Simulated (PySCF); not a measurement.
## A series of derivatives of [SiH3][GeH2][GeH3]

Parent skeleton `[SiH3:1][GeH2:2][GeH3:3]`; one hydrogen on atom 1 is replaced by X. Hydrogens on one atom are averaged.

How the numbers were obtained: GIAO PBE0/pcSseg-1 shieldings, geometry: PBE0-D3(BJ)/def2-SVP, in PySCF (single conformer, non-relativistic Hamiltonian, gas phase, one averaged value for each set of equivalent atoms).

References, each an isolated molecule treated in the same way: $^{29}$Si (σ = 351.99 ppm) and $^{1}$H (σ = 31.27 ppm) against TMS; $^{73}$Ge (σ = 1330.28 ppm) against GeMe4.

Parent (X = H): Si1 -98.2, Ge2 -357.5, Ge3 -321.9, H(Si1) 3.74, H(Ge2) 3.49, H(Ge3) 3.67 ppm. Effects are Δδ = δ(X) − δ(H), positive for deshielding.

Question: Give Δδ (ppm) for X = C2F5, CCl3, cPr, allyl, Cl, BMe2.

Answer: 
```tsv
X	SMILES	Si1	Ge2	Ge3	H(Si1)	H(Ge2)	H(Ge3)
C2F5	FC(F)(F)C(F)(F)[SiH2][GeH2][GeH3]	+46.2	-8.1	+6.1	+0.67	+0.09	+0.17
CCl3	ClC(Cl)(Cl)[SiH2][GeH2][GeH3]	+85.1	-1.2	+10.4	+1.09	+0.05	+0.17
cPr	[GeH3][GeH2][SiH2]C1CC1	+48.3	-20.9	+11.5	+0.71	-0.27	+0.00
allyl	C=CC[SiH2][GeH2][GeH3]	+43.2	-11.0	-0.2	+0.41	-0.02	+0.07
Cl	Cl[SiH2][GeH2][GeH3]	+88.7	+16.6	-7.2	+1.75	+0.09	+0.10
BMe2	CB(C)[SiH2][GeH2][GeH3]	-2.2	-13.4	+1.8	-0.04	+0.01	-0.21
```

Question: Which position responds most, and to which substituents?

Answer: Si1: from -2.2 ppm with BMe2 to +88.7 ppm with Cl.

Time and hardware: 7 timed runs behind this (PBE0/pcSseg-1 NMR shielding; inputs of 11 to 19 atoms) took 16 s to 1.7 min of wall time each (median 79 s), on one thread of various Arm Neoverse processors (where recorded). Some hosts were shared, so the times are rough.
